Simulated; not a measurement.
The numbers below are computed, except where a source is named.
All-electron atom: Fm+ in [Rn] 5f10 7s2 7p1 (not the ground configuration). Code: a radial shooting solver on a logarithmic mesh with Libxc functionals. Model: scalar-relativistic Kohn-Sham, r2SCAN, spin-polarised, spherical densities, finite nucleus; open shells are filled with parallel spins first (spin-orbit coupling, left out, can overturn this in heavy ions); meta-GGA in the generalised Kohn-Sham scheme; Fermi nuclear charge, rms radius 5.89 fm (estimated from 0.836 A^(1/3) + 0.57 fm).

Normalised radial functions P(r) = r R(r), r in bohr:

```
   r/bohr * 7s up, o 7p down (the largest magnitude, 0.647, reaches the edge; | marks zero, & curves that meet)
0.0009565                             o*
 0.001122                             o*
 0.001317                             o *
 0.001546                             o *
 0.001814                             o *
 0.002129                             o *
 0.002518                             o *
 0.002955                             o *
 0.003468                             o *
 0.004069                             o *
 0.004775                             |o*
 0.005604                             |o*
 0.006629                             |o*
 0.007779                             |o*
 0.009129                             |&
  0.01071                             |*o
  0.01257                             * o
  0.01475                            *| o
  0.01731                            *| o
  0.02048                           * |  o
  0.02403                          *  |  o
   0.0282                          *  |  o
   0.0331                          *  | o
  0.03884                          *  | o
  0.04558                           * |o
  0.05392                             &
  0.06327                            o| *
  0.07425                          o  |  *
  0.08714                         o   |   *
   0.1023                         o   |   *
     0.12                          o  |  *
    0.142                            o*
   0.1666                          *  | o
   0.1955                       *     |   o
   0.2294                       *     |    o
   0.2692                         *   |    o
   0.3159                             |*o
   0.3737                           o |     *
   0.4386                       o     |        *
   0.5146                     o       |       *
   0.6039                       o     |  *
   0.7087                         * o |
   0.8317                  *          |   o
    0.976               *             |         o
    1.155                  *          |           o
    1.355                         *   |          o
     1.59                             |     *o
    1.866                            o|              *
     2.19                    o        |                      *
     2.57            o                |                          *
     3.04      o                      |                          *
    3.567    o                        |                       *
    4.186      o                      |                 *
    4.912          o                  |           *
    5.765                o            |      *
    6.765                      o      |  *
    8.002                          o  |*
    9.391                            o*
    11.02                            o*
    12.93                             &
```

7s up: eigenvalue -13.885 eV, 6 radial nodes at r = 0.0131, 0.0551, 0.142, 0.308, 0.643, 1.45 bohr, <r> = 3.17 bohr, 90 % of the charge inside 4.56 bohr. 7p down (empty): eigenvalue -6.458 eV, 5 radial nodes at r = 0.0531, 0.150, 0.340, 0.741, 1.84 bohr, <r> = 3.93 bohr, 90 % of the charge inside 5.59 bohr.

Time and hardware: the calculation behind this took 0.31 s of wall time on one thread (processor not recorded).
